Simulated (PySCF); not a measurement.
A PySCF script (with the pyscf-properties extension) for the NMR shieldings of `C=C[Se][SiH2]CC`, C4H10SeSi, on a GFN2-xTB geometry:

```python
import basis_set_exchange as bse
import numpy as np
from pyscf import gto, dft
from pyscf.prop import nmr

atoms = """
C     3.218408   -0.094947   -0.167835
C     2.648686    1.050486    0.159980
Se    0.818264    1.353998    0.542246
Si   -0.088744   -0.736893    0.323116
C    -1.921632   -0.560669    0.792849
C    -2.637788    0.512686   -0.017343
H     4.276006   -0.145256   -0.367198
H     2.667975   -1.016384   -0.250134
H     3.216711    1.967331    0.237770
H     0.069681   -1.174531   -1.067809
H     0.595601   -1.661161    1.232211
H    -2.415995   -1.521010    0.646173
H    -2.004740   -0.323334    1.854941
H    -3.679337    0.599758    0.286873
H    -2.159598    1.481402    0.129447
H    -2.611096    0.277467   -1.079213
"""
names = dict.fromkeys(["C", "Se", "Si", "H"], "pcSseg-1")
basis = {el: gto.basis.parse(bse.get_basis(n, elements=[el], fmt="nwchem")) for el, n in names.items()}
mol = gto.M(atom=atoms, basis=basis, charge=0, verbose=0)
mf = dft.RKS(mol, xc="PBE0")
mf.grids.level = 2
mf.grids.alignment = dft.numint.BLKSIZE   # the property module wants whole blocks of grid points
mf.conv_tol = 1e-9
mf.kernel()

calc = nmr.RKS(mf)   # GIAO
C = mf.mo_coeff
Co = C[:, mf.mo_occ > 0]
resp = mf.gen_response(singlet=True, hermi=2)
def vind(x):   # induced exchange potential for any number of trial vectors
    d = np.einsum("pi,xij,qj->xpq", C, 2 * x.reshape(-1, C.shape[1], Co.shape[1]), Co, optimize=True)
    return np.einsum("xpq,pi,qj->xij", resp(d - d.transpose(0, 2, 1)), C, Co, optimize=True).ravel()
mo1, _ = nmr.rhf.solve_mo1(calc, with_cphf=vind)
sigma = calc.kernel(mo1)
for i, s in enumerate(sigma):   # ppm
    w = np.linalg.eigvalsh((s + s.T) / 2)
    print("%2d %-2s iso %8.1f  s11 %8.1f  s22 %8.1f  s33 %8.1f" % (i, mol.atom_pure_symbol(i), w.mean(), *w))
```

Q: What does it print?

A: 
```
 0 C  iso     63.4  s11    -47.2  s22     79.5  s33    157.8
 1 C  iso     45.9  s11    -64.6  s22     49.9  s33    152.4
 2 Se iso   1868.9  s11   1389.6  s22   1676.8  s33   2540.4
 3 Si iso    378.7  s11    348.4  s22    371.8  s33    416.0
 4 C  iso    181.0  s11    174.9  s22    182.0  s33    185.9
 5 C  iso    174.4  s11    167.6  s22    170.2  s33    185.3
 6 H  iso     26.0  s11     22.7  s22     24.4  s33     30.8
 7 H  iso     26.2  s11     23.2  s22     23.6  s33     31.9
 8 H  iso     25.1  s11     21.3  s22     23.7  s33     30.3
 9 H  iso     26.8  s11     23.0  s22     24.9  s33     32.5
10 H  iso     26.7  s11     22.6  s22     25.0  s33     32.5
11 H  iso     30.7  s11     25.3  s22     28.4  s33     38.3
12 H  iso     30.6  s11     26.6  s22     28.3  s33     37.0
13 H  iso     30.3  s11     25.0  s22     27.4  s33     38.5
14 H  iso     30.6  s11     24.0  s22     32.5  s33     35.3
15 H  iso     30.6  s11     26.6  s22     28.5  s33     36.8
```

These numbers come from an equivalent density-fitted implementation of the same equations, which agrees with the script to about 0.01 ppm for H and up to a few tenths of a ppm for heavy atoms, so last digits may differ.

Relativistic effects, spin–orbit coupling among them, are left out; they matter for Se and for the light atoms bonded to it.

Size and cost of the density-fitted run: 183 basis functions, 25 s wall time on 1 thread of an Arm Neoverse V2, shared host; peak memory 0.79 GiB.
